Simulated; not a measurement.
Compare A (`[SiH3]C1(Cl)CC1`) with its isomer B (`C[Si]1(Cl)CC1`).

Isolated molecules relaxed with PBE0-D4/def2-TZVP; ΔE leaves out vibrations. CBS: MP2 limit from def2 TZ/QZ plus the TZ coupled-cluster correction, frozen cores. Functionals use def2-TZVPP. B3LYP here is the variant with VWN-RPA as its local correlation; programs differ in this.

A:

```xyz
12

Si    0.1063   -1.6166   -0.4763
C    -0.4758    0.1268   -0.1614
Cl   -2.1162    0.4005   -0.7695
C    -0.0928    0.8669    1.0866
C     0.4670    1.2922   -0.2314
H     0.1224   -1.8971   -1.9335
H     1.4870   -1.7306    0.0698
H    -0.7823   -2.5864    0.2110
H     0.5537    0.3627    1.7959
H    -0.8567    1.4912    1.5319
H     1.5086    1.0882   -0.4522
H     0.0787    2.2021   -0.6710
```

B:

Z-matrix (Å, degrees):
```
C
Si 1 1.851
H 1 1.092 2 109.3
H 1 1.092 2 110.8 3 -119.8
H 1 1.092 2 110.8 3 119.8
Cl 2 2.052 1 111.4 3 179.9
C 2 1.827 1 123.6 3 31.0
C 2 1.827 1 123.6 3 -31.2
H 7 1.085 2 119.9 1 145.8
H 7 1.086 2 120.5 1 -2.1
H 8 1.086 2 120.4 1 2.1
H 8 1.085 2 120.0 1 -145.8
```

Task: Which isomer does CCSD(T)/CBS put lower? Give the gap. (Best estimate.)

Result: the program gave: B, by 44.9 kcal/mol.

Task: Give E(B) − E(A) in kcal/mol with CCSD/def2-TZVPP, B3LYP, ωB97M-V, B2PLYP, MP2/def2-TZVPP, B3LYP-D4, r2SCAN-D4. (Best estimate.)

Result: the program gave: CCSD/def2-TZVPP -44.0, B3LYP -45.0, ωB97M-V -45.6, B2PLYP -45.0, MP2/def2-TZVPP -44.9, B3LYP-D4 -44.4, r2SCAN-D4 -47.0. None reverses the order clearly.

Largest T1 diagnostic: 0.010.

In def2-TZVPP, CCSD(T) changes the Hartree–Fock value by −1.5 kcal/mol (the triples alone add +0.1 kcal/mol) and MP2 changes it by −2.5 kcal/mol.

Wall-clock times of runs on species here (12 atoms): PBE0-D4/def2-TZVPP single point (2 runs), 3 to 3.6 s each; r2SCAN-D4/def2-TZVPP single point (2 runs), 4.5 to 5.5 s each; B97M-V/def2-TZVPP single point, 11 s; wB97M-V/def2-TZVPP single point (2 runs), 11 to 13 s each; CCSD(T)/def2-TZVPP single point (2 runs), 2.6 to 2.9 min each; PBE0-D4/def2-TZVP vibrational analysis, 3.3 min. They ran on 4 threads of Arm Neoverse V2 (where recorded). Some hosts were shared with other jobs. The program was a development build.
